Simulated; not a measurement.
Compare A (`[CH3][SnH]([CH3])[OH]`) with its isomer B (`C[CH](O)[SnH3]`).

Program: an electronic-structure code. Geometries: PBE0-D4/def2-TZVP. ΔE: electronic, gas phase. CCSD(T)/CBS is the MP2 limit (def2-TZVPP, def2-QZVPP) plus CCSD(T) − MP2 in def2-TZVPP, frozen cores. DFT in def2-TZVPP. B3LYP here is the variant with VWN-RPA as its local correlation; programs differ in this. def2 core potentials past Kr. For Sn outer-core shells are correlated without core-valence functions, which leaves a few kJ/mol of doubt a bond. One conformer a species, not always the lowest.

A:

Z-matrix (Å, degrees):
```
C
Sn 1 2.127
H 1 1.090 2 109.7
H 1 1.091 2 110.8 3 120.6
H 1 1.090 2 109.2 3 -119.3
C 2 2.137 1 113.4 3 177.8
O 2 1.979 1 102.6 3 62.2
H 2 1.719 1 113.5 3 -53.5
H 6 1.090 2 110.1 1 -176.7
H 6 1.091 2 110.5 1 63.0
H 6 1.090 2 109.3 1 -57.0
H 7 0.959 2 113.7 1 -158.4
```

B:

```xyz
12

C    -1.212   -0.685   -0.424
C     0.279   -0.491   -0.252
O     0.819   -1.346    0.744
Sn    0.794    1.516    0.389
H    -1.611   -0.020   -1.196
H    -1.438   -1.714   -0.732
H    -1.749   -0.492    0.508
H     0.783   -0.660   -1.213
H     0.593   -2.256    0.520
H    -0.012    1.851    1.858
H     0.275    2.636   -0.799
H     2.480    1.661    0.597
```

Task: Which is lower in electronic energy at CCSD(T)/CBS, and by how much? (An estimate is asked.)

Result: Computed: A, by 168.9 kJ/mol.

Task: Give E(B) − E(A) in kJ/mol with PBE-D4, HF/def2-TZVPP, B3LYP, r2SCAN-D4, CCSD/def2-TZVPP, B3LYP-D4, MP2/def2-TZVPP. (Best estimate.)

Result: The calculation gave: PBE-D4 147.9, HF/def2-TZVPP 152.7, B3LYP 155.4, r2SCAN-D4 156.5, CCSD/def2-TZVPP 155.6, B3LYP-D4 152.8, MP2/def2-TZVPP 169.9. None reverses the order clearly.

Largest T1 diagnostic: 0.012.

In def2-TZVPP, CCSD(T) changes the Hartree–Fock value by +3.9 kJ/mol (the triples alone add +1.0 kJ/mol) and MP2 changes it by +17.2 kJ/mol.

Wall times of runs on species here (12 atoms): PBE-D4/def2-TZVPP single point (2 runs), 2.1 to 2.9 s each; PBE0-D4/def2-TZVPP single point (2 runs), 2.4 to 3.4 s each; r2SCAN-D4/def2-TZVPP single point (2 runs), 4 to 6 s each; MP2/def2-QZVPP single point (2 runs), 19 to 26 s each; PBE0-D4/def2-TZVP vibrational analysis, 3.1 min; CCSD(T)/def2-TZVPP single point (2 runs), 3.2 to 4.9 min each. They ran on 4 threads of Arm Neoverse V1 or Arm Neoverse V2. The hosts were shared, so the times are rough. The program was a development build.
